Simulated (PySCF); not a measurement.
# What settings do to a single point of Yb2OCl2

The sound run of Yb2OCl2 (singlet in the valence; each metal's 4f electrons, 14 of them, lie in its core potential, out of spins and levels) uses PySCF 2.14.0, RKS r2SCAN, Yb lcecp-0-SVP with ECP60, O def2-SVP, Cl def2-SVP; non-relativistic Hamiltonian with scalar-relativistic core potentials where named; density fitting; no spin-orbit coupling, grid (50, 194), threshold 1e-8 Eh and 55 cycles, at the relaxed geometry:

```xyz
5

Yb    0.0000    0.0000    2.1383
Yb    0.0000    0.0000   -2.1383
O     0.0000    0.0000    0.0000
Cl    0.0000    0.0000    4.7721
Cl    0.0000    0.0000   -4.7721
```

There Yb1 has a Mulliken charge of 0.80 e and the dipole about the centre of mass is 0.00 D. Each run below changes one thing and starts from free metal ions and neutral atoms unless it says otherwise; with 55 cycles, smearing, a level shift and second-order steps follow where DIIS fails, and their cycles count. Energy shifts count from the sound run. On f atoms grids over 110 angular points are at least (60, 302).

| change | outcome | cycles | energy shift (eV) | largest force component (eV/Å) | charge on Yb1 (e) | dipole about the centre of mass (D) |
| --- | --- | --- | --- | --- | --- | --- |
| all coordinates × 0.94 | converged | 14 | 0.62 | 1.91 | 0.76 | 0.00 |
| start from a density of up to 30 smeared cycles (not counted) | converged | 8 | 0.0000 | 0.01 | 0.80 | 0.00 |
| spin (2S) set to 1, limit 83 cycles | refused | – | – | – | – | – |

(1) How does the run with this change end: grid (40, 110)?

Forces carry noise of the integration grid, about 0.01 to 0.03 eV/Å.

No frequency check is given that shows the relaxed geometry to be a minimum. An lcecp potential fixes the number of 4f electrons, so in runs with it no electron can move into or out of that shell.

Results:

(1) outcome converged, cycles 25, energy shift (eV) -0.14, largest force component (eV/Å) 0.05, charge on Yb1 (e) 0.80, dipole about the centre of mass (D) 0.00.

Timing: 5 of the runs behind this (PySCF; inputs of 5 atoms) needed 9.1 to 37 s of wall time each (median 13 s), on 2 threads of Arm Neoverse V1. The hosts were shared with other jobs.
